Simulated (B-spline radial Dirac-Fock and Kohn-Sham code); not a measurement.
**Subshell photoionisation cross sections of At⁵⁺ against photon energy**

System: the At⁵⁺ ion in the configuration [Xe] 4f14 5d10 6s2.

Level of theory: Dirac-Hartree-Slater photoionisation with all multipoles and Dirac-Fock thresholds; an atomic code on a B-spline grid. Values are in kb per electron; a dash marks an energy below the computed threshold. Values for outer subshells far above threshold carry numerical ripple of a few per cent.

```tsv
hν (eV)	2p3/2	4p3/2	4f5/2	5d3/2	5d5/2
200	–	–	–	26.2	22.6
227	–	–	–	18.3	18.1
1350	–	27.2	38.2	6.09	5.91
1780	–	18.6	17.1	3.84	3.65
4370	–	4.02	0.824	0.561	0.501
6000	–	2.13	0.249	0.247	0.216
12000	–	0.453	0.0151	0.0331	0.0276
15000	6.41	0.263	0.00582	0.0163	0.0133
17479.3	4.20	0.179	0.00300	0.00990	0.00798
35400	0.534	0.0269	0.000127	0.000873	0.000659
80000	0.0419	0.00243	2.99e-06	4.36e-05	3.00e-05
90800	0.0280	0.00165	1.68e-06	2.72e-05	1.84e-05
105000	0.0176	0.00105	8.70e-07	1.58e-05	1.05e-05
```

At 105000 eV the multipoles beyond E1 give 35.4 % of 2p3/2, 33.9 % of 4p3/2, 72.4 % of 4f5/2, 53.4 % of 5d3/2, 56.0 % of 5d5/2.
